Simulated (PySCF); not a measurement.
From one molecule to another.

First species: C6H5O2S (charge +1).
SMILES: `O=C(O)c1ccc[s+]c1`

Second species: C6H6FNO2.
SMILES: `COc1cc(F)cc[n+]1[O-]`

Levels: PBE0/def2-SVPD for HOMO energy, LUMO energy, HOMO–LUMO gap, static isotropic polarisability and electronic spatial extent ⟨r²⟩ about the centre of nuclear charge; TDDFT PBE0/def2-SVPD for lowest singlet excitation; TDA PBE0/def2-SVPD for lowest triplet excitation (Tamm–Dancoff); GFN2-xTB for rotational constant A and rotational constant C. Geometries: GFN2-xTB. Each species is one conformer at its optimised geometry, gas phase, non-relativistic unless stated; the electronic structure was computed with PySCF and density fitting.

The conformers computed, where there is a choice (atom-mapped SMILES and torsion angles):
- `[O:1]=[C:2]([OH:3])[c:4]1[cH:5][cH:6][cH:7][s+:8][cH:9]1`: O1–C2–C4–C5 180°, H–O3–C2–O1 0°
- `[CH3:1][O:2][c:3]1[cH:4][c:5]([F:6])[cH:7][cH:8][n+:9]1[O-:10]`: C1–O2–C3–C4 180°

Question: Which of the two has the higher HOMO energy, and by how much?

Answer: The second: -6.21 eV against -12.76 eV, a difference of 6.55 eV.

Question: Which of the two has the higher static isotropic polarisability, and by how much?

Answer: The second: 89.8 au against 85.7 au, a difference of 4.1 au.

Question: Which has the higher S1 energy?

Answer: The second: 4.07 eV against 3.61 eV, a difference of 0.46 eV.

Question: Which has the higher T1 energy?

Answer: The first: 3.50 eV against 2.77 eV, a difference of 0.73 eV.

Question: Which of the two has the higher HOMO–LUMO gap, and by how much?

Answer: The second: 4.96 eV against 4.67 eV, a difference of 0.29 eV.

Question: Which has the higher LUMO energy?

Answer: The second: -1.25 eV against -8.09 eV, a difference of 6.84 eV.

Question: Which has the higher rotational constant C?

Answer: The first: 0.753 GHz against 0.734 GHz, a difference of 0.019 GHz.

Question: Which of the two has the higher ⟨r²⟩, and by how much?

Answer: The second: 1449 bohr² against 1375 bohr², a difference of 74 bohr².

On the first: In wavenumbers S1 is 29100 cm⁻¹ (1 eV = 8065.54 cm⁻¹). No computed singlet falls in the visible range (750 to 380 nm, 1.65 to 3.26 eV); S1 lies 0.35 eV above its blue end.

On the second: The principal polarisabilities are 52.0, 94.2 and 123.1 au; their mean is the isotropic value. In wavenumbers S1 is 32800 cm⁻¹ (1 eV = 8065.54 cm⁻¹). GFN2-xTB frequencies show an imaginary mode (34i cm⁻¹), so this geometry is no minimum at that level.

Run times: of two timed runs behind this (TDDFT PBE0/def2-SVPD; inputs of 14 to 16 atoms), the shorter needed 23 s of wall time and the longer 60 s, on one thread of AMD EPYC 9R45 or Intel Xeon Platinum 8488C. The hosts were shared, so the times are rough.
